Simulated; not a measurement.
Results at the PBE0-D4/def2-TZVP geometry: LUMO energy (PBE0/def2-TZVPP) -0.66 eV; HOMO–LUMO gap (PBE/def2-TZVPP) 4.31 eV; size of the dipole moment (ωB97M-V/def2-TZVPP) 3.44 D.

Each molecule was computed in one conformer, which needn't be the lowest.

**Question.** Which molecule gave them?
A. `[CH3][AlH-]([CH3])[O+]([SiH3])[SiH3]`
B. `C[BH-](C)[OH2+]`
C. `[OH2+][Ga-]([F])([F])[F]`
D. `[CH3][AlH-]([CH3])[OH+][SiH3]`

**Answer.** D. The others give `C[BH-](C)[OH2+]`: -0.10, 5.36, 3.66; `[OH2+][Ga-]([F])([F])[F]`: -1.15, 6.55, 4.91; `[CH3][AlH-]([CH3])[O+]([SiH3])[SiH3]`: -0.89, 4.15, 3.00.

Wall times of runs on species here: PBE0-D4/def2-TZVP vibrational analysis (3 runs), 85 s to 5.6 min each. They ran on 2 to 4 threads of Arm Neoverse V2 (where recorded). Some shared hosts; development build.
